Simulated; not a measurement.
`OC([SiH3])S` + CH₃SH → `CSC(O)[SiH3]` + H₂S  (substitution at a C–S bond)

Program: an electronic-structure code. Geometries: PBE0-D4/def2-TZVP. ΔE: electronic, gas phase. CCSD(T)/CBS adds triple-zeta CCSD(T) − MP2 to the extrapolated MP2 energy (def2 sets, frozen cores). This one scheme is used for every species. Functionals use def2-TZVPP. B3LYP here is the variant with VWN-RPA as its local correlation; programs differ in this. Each species was taken in one conformer, which may not be the lowest.

```json
{"species": "`OC([SiH3])S`", "B3LYP-D4 energy (Eh)": "-804.72724"}
{"species": "CH₃SH", "B3LYP-D4 energy (Eh)": "-438.75655"}
{"species": "`CSC(O)[SiH3]`", "B3LYP-D4 energy (Eh)": "-844.06170"}
{"species": "H₂S", "B3LYP-D4 energy (Eh)": "-399.42766"}
```

Q: Work out ΔE.

A: ΔE = (-844.06170) + (-399.42766) − (-804.72724) − (-438.75655) = -0.00557 Eh = -14.6 kJ/mol. CCSD(T)/CBS gives -15.6 kJ/mol.

Largest T1 diagnostic among the species: 0.012.

In def2-TZVPP, CCSD(T) changes the Hartree–Fock value by −6.6 kJ/mol (the triples alone add −1.3 kJ/mol) and MP2 changes it by −8.3 kJ/mol. The D4 term adds −4.2 kJ/mol with B3LYP and −2.6 kJ/mol with PBE0; it sums over pairs of atoms, weighted by their polarisabilities, and B3LYP, whose exchange is more repulsive, gets the larger term.

Wall-clock times of runs on species here (3 to 13 atoms): PBE0-D4/def2-TZVPP single point (4 runs), 0.25 to 4.3 s each; CCSD(T)/def2-TZVPP single point (4 runs), 0.3 s to 3.7 min each. They ran on 2 to 4 threads of various Arm Neoverse and Intel Xeon processors (where recorded). Some hosts were shared with other jobs. The program was a development build.
